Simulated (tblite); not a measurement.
C5H4F2N (doublet state).
Atom-mapped SMILES: `[F:1][C:2]([F:3])[n:4]1[cH:5][cH:6][cH:7][cH:8]1` (hydrogens: H9 on C5; H10 on C6; H11 on C7; H12 on C8)

Geometry (GFN2-xTB, Å), atoms numbered from 1 in this order:
```
atom  x, y, z in Å
F1     2.6482    1.0005    0.1553
C2     1.9081   -0.0915    0.3944
F3     2.5694   -1.1988    0.0283
N4     0.5846   -0.0272    0.0983
C5    -0.2540   -1.1101   -0.0464
C6    -1.5263   -0.6462   -0.1905
C7    -1.4740    0.7717   -0.1181
C8    -0.1715    1.1235    0.0689
H9     0.1371   -2.1070   -0.0498
H10   -2.4053   -1.2411   -0.3340
H11   -2.3058    1.4412   -0.2013
H12    0.2908    2.0842    0.1688
```

Computed with GFN2-xTB (tblite): harmonic, unscaled wavenumbers at the GFN2-xTB geometry, gas phase. Against measured fundamentals such values can be off by several per cent, at times by over 20. One conformer, not necessarily the lowest. Open shells enter through the occupations alone, without spin polarisation, and single modes of such species can be off by tens of per cent.

Harmonic wavenumbers (cm⁻¹): 79.7, 161.7, 174.0, 355.8, 438.0, 478.9, 559.8, 572.3, 641.8, 747.4, 758.5, 810.7, 820.7, 835.0, 907.7, 1043.8, 1075.9, 1092.2, 1155.7, 1167.7, 1194.2, 1283.5, 1351.1, 1428.5, 1499.0, 1544.1, 3174.7, 3179.5, 3188.1, 3193.1.

A = 4949, B = 1606, C = 1220 MHz; mass 116.031 u (most abundant isotopes); point group Cs, symmetry number 1; spin multiplicity 2.

**Question.** Zero-point energy?

**Answer.** Half the sum of the wavenumbers: 17457 cm⁻¹ = 49.91 kcal/mol.

**Question.** Entropy at 500 K, 1 bar (ideal gas, RRHO, classical rotation)?

**Answer.** Translation 42.76, rotation 29.44, vibration 27.67, spin (R ln 2) 1.38: S = 101.2 cal/(mol K).

**Question.** And Cp and H(500 K) − H(0)?

**Answer.** Cp = 39.82 cal/(mol K), of which vibrations give 31.87 (their classical limit is 30 R = 59.6); H(500 K) − H(0) = 11.71 kcal/mol without the zero-point energy, 7.74 from vibrations.

**Question.** Blend soft modes into free rotors: weight 1/[1 + (100 cm⁻¹/ν̃)⁴] for the oscillator and the rest for a rotor with moment μB/(μ + B), μ = h/(8π²ν), B = 10⁻⁴⁴ kg m². What vibrational entropy results?

**Answer.** 26.59 cal/(mol K) in place of 27.67, which changes −T·S at 500 K by +0.54 kcal/mol.

**Question.** How do the functions run with temperature in this model?

**Answer.** 
```tsv
T (K)	S (cal/(mol K))	Cp (cal/(mol K))	H − H(0) (kcal/mol)	G − H(0) (kcal/mol)	ln q(vib)
100	64.0	12.9	1.01	-5.40	0.58
200	74.9	19.4	2.60	-12.37	1.76
300	84.2	27.1	4.93	-20.33	3.12
800	122.5	50.3	25.43	-72.60	10.76
1000	134.2	54.4	35.93	-98.30	13.67
```

q(vib) and H(0) count from the zero-point level.

**Question.** Which modes carry the vibrational entropy at 500 K?

**Answer.** 79.7 cm⁻¹: 4.92; 161.7 cm⁻¹: 3.53; 174.0 cm⁻¹: 3.38; 355.8 cm⁻¹: 2.02; 438.0 cm⁻¹: 1.65; 478.9 cm⁻¹: 1.50 cal/(mol K); the other 24 give 10.66 together.

**Question.** What must be added to the electronic energy to get the Gibbs energy at 500 K and 1 bar?

**Answer.** ZPE + [H(500 K) − H(0)] − T·S = 49.91 + 11.71 − 50.62 = 11.00 kcal/mol.

Hindered rotation and anharmonicity are outside this model. Other conformers, if any are populated, would add a mixing term that is left out.

Run time: the GFN2-xTB harmonic vibrations run behind this (12 atoms in its input) took 0.23 s of wall time on one thread of Arm Neoverse V2. The host was shared, so the time is rough.
